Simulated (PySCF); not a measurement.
A side-by-side comparison of computed properties.

First species: C₆H₉N₂PSi.
SMILES: `P[SiH2]/N=C/c1ccccn1`

Second species: C₆H₁₁F₃O.
SMILES: `CC[C@@H](C)OC(F)(F)CF`

Levels: PBE0/pcSseg-1 for dipole moment, HOMO energy, LUMO energy and HOMO–LUMO gap; GFN2-xTB for rotational constant A and rotational constant C. Geometries: GFN2-xTB. All species are isolated and taken at one optimised geometry, non-relativistic unless stated. Electronic properties by PySCF.

Dipoles, sizes and rotational constants follow the conformer. The torsions of the flexible species, by atom-mapped SMILES:
- `[PH2:1][SiH2:2]/[N:3]=[CH:4]/[c:5]1[cH:6][cH:7][cH:8][cH:9][n:10]1`: P1–Si2–N3–C4 0°, N3–C4–C5–C6 2°, H–P1–Si2–N3 -70°, H–P1–Si2–N3 -163°
- `[CH3:1][CH2:2][C@@H:3]([CH3:4])[O:5][C:6]([F:7])([F:8])[CH2:9][F:10]`: C1–C2–C3–C4 68°, C2–C3–O5–C6 113°, C3–O5–C6–F7 -60°, O5–C6–C9–F10 -55°

| property | column X | column Y |
| --- | --- | --- |
| dipole moment | 1.85 D | 2.31 D |
| HOMO energy | -8.80 eV | -6.96 eV |
| LUMO energy | 1.41 eV | -1.97 eV |
| HOMO–LUMO gap | 10.21 eV | 4.99 eV |
| rotational constant A | 2.230 GHz | 2.917 GHz |
| rotational constant C | 0.676 GHz | 0.352 GHz |

Problem. Which column belongs to which species?

Solution. Column X is the second species and column Y the first. The first has 19 atoms and 88 electrons, the second 21 and 82.

Problem. How does each property change from the first species to the second?

Solution. dipole moment -0.46 D; HOMO energy -1.84 eV; LUMO energy +3.38 eV; HOMO–LUMO gap +5.22 eV; rotational constant A -0.687 GHz; rotational constant C +0.324 GHz.

On the first: The dipole equals about 7.7 × 10⁻³⁰ C·m (1 D = 3.33564 × 10⁻³⁰ C·m).

On the second: In atomic units the dipole is 0.73 e·bohr (1 au = 2.5417 D).

Timing: of two timed runs behind this (PBE0/pcSseg-1 NMR shielding; inputs of 19 to 21 atoms), the shorter needed 47 s of wall time and the longer 54 s, on one thread of Arm Neoverse V1 or Arm Neoverse V2. The hosts were shared with other jobs.
